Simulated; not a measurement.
The numbers below are computed, except where a source is named.
How relativity changes the ionisation of neutral radon ([Rn]) to Rn+ ([Hg] 6p5). Spin-unpolarised spherical Kohn-Sham, PBE, point nucleus unless stated (finite: rms radius 5.6915 fm), a radial shooting solver on a logarithmic mesh with Libxc functionals. A level marked "c x" has the speed of light scaled by that factor and shares open shells by 2j + 1; other Dirac levels either fill j = l - 1/2 first or share by 2j + 1.

| level | E(Rn) (hartree) | E(Rn+) (hartree) | IE (eV) | HOMO | <r> HOMO (bohr) |
|---|---|---|---|---|---|
| non-rel. | -21870.5769 | -21870.1434 | 11.795 | 6p | 2.533 |
| scalar-rel. | -23556.5974 | -23556.1656 | 11.750 | 6p | 2.479 |
| scalar-rel., finite nucleus | -23547.3841 | -23546.9522 | 11.753 | 6p | 2.479 |
| Dirac, 2j+1 shares | -23621.3445 | -23620.9032 | 12.007 | 6p3/2 | 2.596 |
| Dirac, low j first | -23621.3445 | -23620.9516 | 10.692 | 6p3/2 | 2.596 |
| Dirac, 2j+1 shares, finite nucleus | -23611.9894 | -23611.5481 | 12.009 | 6p3/2 | 2.596 |
| Dirac, c x 0.75 | -25905.3846 | -25904.9082 | 12.965 | 6p3/2 | 2.703 |
| Dirac, c x 1.25 | -22897.0274 | -22896.5912 | 11.869 | 6p3/2 | 2.567 |
| Dirac, c x 100 | -21870.7179 | -21870.2844 | 11.795 | 6p3/2 | 2.533 |

NIST Atomic Spectra Database: 10.749 eV (measured). The relativistic part of the total energy of Rn is -1741 hartree (Dirac, 2j+1 shares, finite nucleus), 8 % of the non-relativistic value. Spin polarisation and multiplet splitting of open shells are left out at every level.

Beside tabulated values, note that relativity, absent from the non-relativistic runs, is large for the heavy elements, and spin-unpolarised runs miss the spin-polarisation part of the exchange energy of open shells, and scalar-relativistic runs lack spin-orbit coupling.

Time and hardware: 18 timed runs behind this took 0.13 to 0.26 s of wall time each (median 0.21 s), on one thread (processor not recorded).
